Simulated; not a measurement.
`BN(C)B(C)F` + `C=O` → `CB(F)C=O` + `BNC`  (formal exchange of groups at a B–N bond)

Program: an electronic-structure code. Geometries: PBE0-D4/def2-TZVP. ΔE: electronic, gas phase. CBS: MP2 limit from def2 TZ/QZ plus the TZ coupled-cluster correction, frozen cores. This one scheme is used for every species. One conformer a species, not always the lowest.

| level | ΔE (kJ/mol) |
| --- | --- |
| MP2/def2-SVP | 107.8 |
| CCSD/def2-SVP | 103.8 |

(1) What does CCSD(T)/CBS give? (Best estimate.)

Largest T1 diagnostic among the species: 0.015.

Answers

(1) The calculation gave: +104.6 kJ/mol. The listed levels differ from it by 3.2, -0.8 kJ/mol.

From r2SCAN to r2SCAN0 (25 % exact exchange), in def2-TZVPP and without D4, ΔE moves by +3.7 kJ/mol. Leaving LDA and LC-ωPBE aside and taking each functional with its dispersion term where it has one, the values, not all of them listed here, spread over 13.7 kJ/mol, from PBE-D4 to BHLYP-D4. LDA lies +10.6 kJ/mol from PBE without D4.

CCSD(T)/CBS has its own doubt, a few kJ/mol and more with outer-core shells, so smaller differences from it don't rank the levels.

Wall-clock times of runs on species here (4 to 14 atoms): PBE-D4/def2-TZVPP single point (4 runs), 0.4 to 3.8 s each; PBE0-D4/def2-TZVP vibrational analysis (4 runs), 4 s to 4.3 min each. They ran on 2 to 4 threads of various Arm Neoverse and Intel Xeon processors (where recorded). Some hosts were shared with other jobs. The program was a development build.
